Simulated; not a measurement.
Basis sets compared for Ti(OPh)Me3 (C₉H₁₄OTi). Total charge 0; singlet. Geometry r2SCAN-D4/def2-SVP. The program on 4 threads of Intel Xeon Platinum 8259CL on a shared host; times are rough, and most runs start from earlier orbitals.

| atom | x (Å) | y (Å) | z (Å) |
| --- | --- | --- | --- |
| Ti1 | 1.121 | 0.405 | 1.302 |
| O2 | -0.035 | 0.017 | 0.000 |
| C3 | -0.884 | -0.294 | -0.993 |
| C4 | -2.254 | -0.021 | -0.855 |
| C5 | -3.130 | -0.347 | -1.892 |
| C6 | -2.654 | -0.944 | -3.065 |
| C7 | -1.287 | -1.215 | -3.195 |
| C8 | -0.399 | -0.894 | -2.168 |
| H9 | -2.609 | 0.446 | 0.068 |
| H10 | -4.197 | -0.132 | -1.781 |
| H11 | -3.345 | -1.198 | -3.873 |
| H12 | -0.906 | -1.681 | -4.109 |
| H13 | 0.672 | -1.098 | -2.253 |
| C14 | 0.154 | 1.288 | 2.899 |
| H15 | 0.934 | 1.628 | 3.607 |
| H16 | -0.496 | 0.556 | 3.412 |
| H17 | -0.454 | 2.157 | 2.593 |
| C18 | 2.567 | 1.701 | 0.606 |
| H19 | 3.382 | 1.746 | 1.353 |
| H20 | 2.136 | 2.712 | 0.487 |
| H21 | 2.984 | 1.374 | -0.362 |
| C22 | 2.043 | -1.319 | 1.960 |
| H23 | 2.663 | -1.757 | 1.156 |
| H24 | 1.299 | -2.068 | 2.286 |
| H25 | 2.695 | -1.061 | 2.816 |

The restricted singlet is unstable towards broken spin symmetry in Hartree–Fock (as tested in another run); at PBE-D4/def2-SVP, PBE-D4/def2-TZVP, PBE0-D4/def2-SVP, PBE0-D4/def2-TZVP this wasn't settled.

Binding counts from free atoms (Ti triplet, O triplet, C triplet, H doublet) in the same basis, without a counterpoise term.

```tsv
level	functions	energy (Eh)	HOMO (eV)	LUMO (eV)	binding per atom (eV)	wall time
PBE-D4/def2-SVP	241	-1274.9562	-5.63	-2.58	4.69	6 s
PBE0-D4/def2-SVP	241	-1275.0056	-6.61	-1.54	4.57	10 s
```

Task: Estimate the rows for PBE-D4/def2-TZVP (with forces), PBE0-D4/def2-TZVP.

Result: 
```tsv
level	functions	energy (Eh)	HOMO (eV)	LUMO (eV)	binding per atom (eV)	wall time
PBE-D4/def2-TZVP (with forces)	439	-1275.5303	-5.70	-2.65	–	16 s
PBE0-D4/def2-TZVP	439	-1275.5731	-6.63	-1.52	4.52	26 s
```
